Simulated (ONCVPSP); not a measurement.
Scattering properties, ONCV potential for Np

ONCVPSP 4.0.1 input, shortened (lines: element, Z, core and valence counts, functional; n l f; lmax; l rc ep ncon nbas qcut; lloc lpopt rc5 dvloc0; l nproj debl; icmod fcfact rcfact), PBE, scalar-relativistic:

```
  Np 93.00   14    4        4      upf
    1    0    2.00
    2    0    2.00
    2    1    6.00
    3    0    2.00
    3    1    6.00
    3    2   10.00
    4    0    2.00
    4    1    6.00
    4    2   10.00
    4    3   14.00
    5    0    2.00
    5    1    6.00
    5    2   10.00
    6    0    2.00
    5    3    3.50
    6    1    6.00
    6    2    1.50
    7    0    2.00
    3
    0    2.65    0.00    3    6    2.20
    1    2.40    0.00    4    9    6.40
    2    3.40    0.00    4    9    4.70
    3    1.75    0.00    4    8    8.70
    4    5    1.65    0.00
    0    2    2.30
    1    3    0.80
    2    1    3.50
    3    1    3.20
    0    0.00    0.00
```

In the p channel the program set the typed energies aside and used -0.921, 0.250, 1.050 Ha.

The phase is arctan(r·R′/R) of the radial function R(r), unwrapped; energies in Ha, scanned from -2 to 5 Ha. A pole is an energy at which the radial function vanishes at the test radius. The pseudo phase is shifted by a multiple of π to meet the all-electron one at the reference energy, and phase errors are pseudo minus all-electron; the curves can meet again beyond the range given. Levels narrower than the energy grid can be missing from the lists of poles.

```json
{"channel": "s", "radius (bohr)": "2.69", "reference energy (Ha)": "-0.17", "poles, all-electron": "-1.82, 1.91", "poles, pseudo": "-1.85, 1.88", "unbroken range about the reference energy with phases within 0.05 rad": "-1.5 to 3.1", "phase error 1 Ha above the reference energy (rad)": "-0.014"}
{"channel": "p", "radius (bohr)": "2.43", "reference energy (Ha)": "-0.92", "poles, all-electron": "-0.50, 4.33", "poles, pseudo": "-0.50, 4.32", "unbroken range about the reference energy with phases within 0.05 rad": "the whole range", "phase error 1 Ha above the reference energy (rad)": "+0.000"}
{"channel": "d", "radius (bohr)": "3.44", "reference energy (Ha)": "-0.10", "poles, all-electron": "0.17, 2.30", "poles, pseudo": "0.17, 1.71, 3.43", "unbroken range about the reference energy with phases within 0.05 rad": "below 0.6", "phase error 1 Ha above the reference energy (rad)": "-0.649"}
{"channel": "f", "radius (bohr)": "1.77", "reference energy (Ha)": "-0.21", "poles, all-electron": "0.43", "poles, pseudo": "0.46", "unbroken range about the reference energy with phases within 0.05 rad": "below 1.6", "phase error 1 Ha above the reference energy (rad)": "+0.014"}
```

Note: ghosts flagged at negative energy: s at -51.0 eV; GHOST(+) flagged for s at 58.2 eV, p at 209.5 eV. A true bound ghost makes a file unfit for plane-wave use.

Phases in the p channel:

| E (Ha) | all-electron | pseudo |
| --- | --- | --- |
| -1.98 | 1.143 | 1.143 |
| -1.80 | 1.055 | 1.055 |
| -1.62 | 0.896 | 0.896 |
| -1.44 | 0.546 | 0.546 |
| -1.26 | -0.240 | -0.240 |
| -1.08 | -0.983 | -0.983 |
| -0.90 | -1.306 | -1.306 |
| -0.72 | -1.461 | -1.461 |
| -0.54 | -1.553 | -1.553 |
| -0.36 | -1.619 | -1.619 |
| -0.18 | -1.672 | -1.672 |
| 0.00 | -1.721 | -1.721 |
| 0.18 | -1.771 | -1.771 |
| 0.36 | -1.826 | -1.826 |
| 0.54 | -1.894 | -1.894 |
| 0.72 | -1.986 | -1.986 |
| 0.90 | -2.121 | -2.121 |
| 1.08 | -2.343 | -2.343 |
| 1.26 | -2.730 | -2.730 |
| 1.44 | -3.299 | -3.299 |
| 1.62 | -3.800 | -3.800 |
| 1.80 | -4.099 | -4.099 |
| 1.98 | -4.271 | -4.271 |
| 2.16 | -4.378 | -4.378 |
| 2.34 | -4.451 | -4.451 |
| 2.52 | -4.503 | -4.503 |
| 2.70 | -4.543 | -4.543 |
| 2.88 | -4.574 | -4.574 |
| 3.06 | -4.600 | -4.600 |
| 3.24 | -4.622 | -4.622 |
| 3.42 | -4.641 | -4.641 |
| 3.60 | -4.657 | -4.657 |
| 3.78 | -4.672 | -4.673 |
| 3.96 | -4.686 | -4.686 |
| 4.14 | -4.699 | -4.700 |
| 4.32 | -4.712 | -4.712 |
| 4.50 | -4.724 | -4.724 |
| 4.68 | -4.736 | -4.737 |
| 4.86 | -4.748 | -4.749 |

The phases are scanned on a grid, which can step over a narrow ghost, so a range of agreement may be shorter than given.

Run time: the ONCVPSP run behind this took 6.7 s on one thread (processor not recorded).
